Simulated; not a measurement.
Computed with an electronic-structure code on PBE0-D4/def2-TZVP structures; ΔE is electronic, products minus reactants. CCSD(T)/CBS is the MP2 limit (def2-TZVPP, def2-QZVPP) plus CCSD(T) − MP2 in def2-TZVPP, frozen cores. DFT in def2-TZVPP. Each species was taken in one conformer, which may not be the lowest.

Reaction (ligand exchange at the Si–C bond): `CC(F)[SiH3]` + `C=C[SiH](C)O` → `C=C[SiH](C)O[SiH3]` + `CCF`

`CC(F)[SiH3]`:

Z-matrix (Å, degrees):
```
C
C 1 1.510
H 1 1.092 2 111.2
H 1 1.093 2 110.5 3 120.5
H 1 1.093 2 110.1 3 -120.0
F 2 1.402 1 108.9 3 -63.4
Si 2 1.902 1 114.3 3 57.2
H 2 1.097 1 109.8 3 -179.5
H 7 1.486 2 109.3 1 -57.0
H 7 1.488 2 108.7 1 62.3
H 7 1.484 2 110.1 1 -177.9
```

`C=C[SiH](C)O`:

Cartesian coordinates in Å:
```
C 0.936 1.963 -0.609
C 1.023 0.639 -0.519
Si -0.465 -0.476 -0.426
C -0.252 -1.687 0.978
O -1.844 0.421 -0.271
H 1.812 2.605 -0.653
H -0.027 2.465 -0.653
H 2.018 0.194 -0.490
H -0.639 -1.214 -1.704
H 0.643 -2.296 0.823
H -1.110 -2.360 1.047
H -0.140 -1.171 1.936
H -1.955 0.916 0.542
```

`C=C[SiH](C)O[SiH3]`:

Z-matrix (Å, degrees):
```
Si
C 1 1.857
O 1 1.642 2 108.9
C 1 1.858 2 111.5 3 120.2
H 1 1.492 2 109.0 3 -118.6
C 2 1.330 1 123.5 3 -3.1
H 2 1.090 1 118.6 3 177.0
Si 3 1.631 1 144.5 2 -86.8
H 4 1.093 1 110.6 2 58.7
H 4 1.092 1 110.9 2 178.6
H 4 1.093 1 110.6 2 -61.0
H 6 1.087 2 122.4 1 -179.8
H 6 1.087 2 121.6 1 0.1
H 8 1.488 3 110.7 1 -17.6
H 8 1.484 3 109.0 1 -138.0
H 8 1.487 3 109.8 1 102.6
```

`CCF`:

Cartesian coordinates in Å:
```
C 0.323 0.372 0.591
C -0.362 -0.375 -0.520
F 0.373 -0.267 -1.690
H -0.259 0.284 1.512
H 0.418 1.431 0.344
H 1.320 -0.034 0.774
H -1.359 0.028 -0.721
H -0.455 -1.441 -0.290
```

CCSD(T)/CBS gives -133.7 kJ/mol.

(1) Another level gave -129.8 kJ/mol. Which?
A. ωB97M-V/def2-TZVPP
B. CCSD(T)/def2-TZVPP
C. CAM-B3LYP-D4/def2-TZVPP
D. LDA (SPW92)/def2-TZVPP

Largest T1 diagnostic among the species: 0.011.

Results:

(1) A. ωB97M-V -129.8, CAM-B3LYP-D4 -138.5, LDA (SPW92) -113.1, CCSD(T)/def2-TZVPP -133.9 kJ/mol.

From BLYP to BHLYP (50 % exact exchange), in def2-TZVPP and without D4, ΔE moves by −17.7 kJ/mol. Leaving LDA and LC-ωPBE aside and taking each functional with its dispersion term where it has one, the values, not all of them listed here, spread over 31.5 kJ/mol, from BHLYP-D4 to revPBE-D4.

CCSD(T)/CBS has its own doubt, a few kJ/mol and more with outer-core shells, so smaller differences from it don't rank the levels.

Wall-clock times of runs on species here (8 to 16 atoms): revPBE-D4/def2-TZVPP single point (4 runs), 1.3 to 14 s each on 2 to 4 threads, plus one NVIDIA H100 GPU for one of the runs; CAM-B3LYP-D4/def2-TZVPP single point (4 runs), 1.9 to 23 s each on 2 to 4 threads, plus one NVIDIA H100 GPU for one of the runs; wB97M-V/def2-TZVPP single point (4 runs), 6.5 to 31 s each on 2 to 4 threads, plus one NVIDIA H100 GPU for one of the runs; PBE0-D4/def2-TZVP vibrational analysis (4 runs), 30 s to 7.6 min each on 2 to 4 threads, plus one NVIDIA H100 GPU for one of the runs. The processor was Arm Neoverse V1 (where recorded). Some hosts and some GPUs were shared, and the program was a development build.
